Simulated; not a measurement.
H2AlClSi, SMILES `[AlH2][Si]Cl` (charge 0, multiplicity 3).

Cartesian coordinates (Å):
```xyz
5

Al    -0.9381     0.0480     0.0046
Si     1.2407    -0.9766    -0.0140
Cl     2.8807     0.2762    -0.0069
H     -1.0394     1.6271     0.0291
H     -2.1439    -0.9746    -0.0127
```
Charge 0, spin multiplicity 3.

Frozen-core energies in cc-pVDZ from the program at a geometry from PBE0-D3(BJ)/def2-TZVP; the HF reference has <S^2> = 2.02 and the T1 diagnostic is 0.023.

| level | energy (Ha) |
|---|---|
| HF | -991.50278 |
| MP2 | -991.76144 |
| CCSD | -991.80436 |
| CCSD(T) | -991.81237 |

Question: Estimate the energies of CCSDT and CCSDT(Q), and give each level's difference from CCSDT(Q).

Answer: 
```tsv
level	energy (Ha)	difference from CCSDT(Q) (mHa)
MP2	-991.76144	53.07
CCSD	-991.80436	10.14
CCSD(T)	-991.81237	2.13
CCSDT	-991.81385	0.66
CCSDT(Q)	-991.81451	0.00
```
